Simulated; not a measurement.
Total energies of `COc1ccc(-c2cc3sc(-c4cc5sc(-c6cc7sc(-c8cc9sc(-c%10cc%11sc(-c%12cc%13sc(-c%14ccc(C(F)=C(F)F)cc%14)cc%13s%12)cc%11s%10)cc9s8)cc7s6)cc5s4)cc3s2)cc1` from the program at PBE-D4/def2-SVP, gas phase (1 Eh = 27.2114 eV = 2625.5 kJ/mol). The reference geometry is relaxed at PBE-D4/def2-SVP.

```tsv
state	geometry	energy (Eh)
charge 0 singlet	reference	-7102.55666
charge 1 doublet	reference	-7102.36120
charge -1 doublet	reference	-7102.63627
free C atom (triplet)	–	-37.75124
free O atom (triplet)	–	-74.91467
free S atom (triplet)	–	-397.80063
free F atom (doublet)	–	-99.53976
free H atom (doublet)	–	-0.49863
```

Single mean-field runs in def2-SVP are fitted with def2-universal-jkfit.

(1) Work out the vertical ionisation energy to the doublet.

(2) Work out the vertical electron affinity, to the doublet.

(3) Give the fundamental gap IE − EA, the Mulliken electronegativity (IE + EA)/2 and the hardness (IE − EA)/2.

(4) What is the binding energy per atom against free atoms?

(1) E(charge 1 doublet) − E(charge 0 singlet) = -7102.36120 − (-7102.55666) = 0.19546 Eh = 5.32 eV. For comparison, −ε of the highest occupied level is 4.34 eV at this level, 0.98 eV less.

(2) E(charge 0 singlet) − E(charge -1 doublet) = -7102.55666 − (-7102.63627) = 0.07961 Eh = 2.17 eV. The basis lacks diffuse functions, which makes affinities too small.

(3) From the values in Eh: IE − EA = 0.19546 − 0.07961 = 0.11585 Eh = 3.15 eV; (IE + EA)/2 = 3.74 eV; (IE − EA)/2 = 1.58 eV. The HOMO–LUMO gap of the same run is 1.29 eV, 1.86 eV smaller than the fundamental gap.

(4) Atoms: 51 × (-37.75124) + 1 × (-74.91467) + 12 × (-397.80063) + 3 × (-99.53976) + 23 × (-0.49863) = -7083.92324 Eh. Binding: -7083.92324 − (-7102.55666) = 18.63342 Eh = 507.04 eV, or 5.63 eV for each of 90 atoms (no zero-point energy, no counterpoise term).

Run times: 3 timed runs behind this (PBE-D4/def2-SVP single point; inputs of 90 atoms) took 7 to 11 s of wall time each, on one NVIDIA H100 GPU, with 11 threads of AMD EPYC 7R13. Launch command: `dft run in.yaml --threads 11 --pin off --events-out ev --progress --plain --max-ram 174080MiB --backend cuda --devices 0, --max-vram 75GiB`. The hosts were shared with other jobs. The program was a development build.
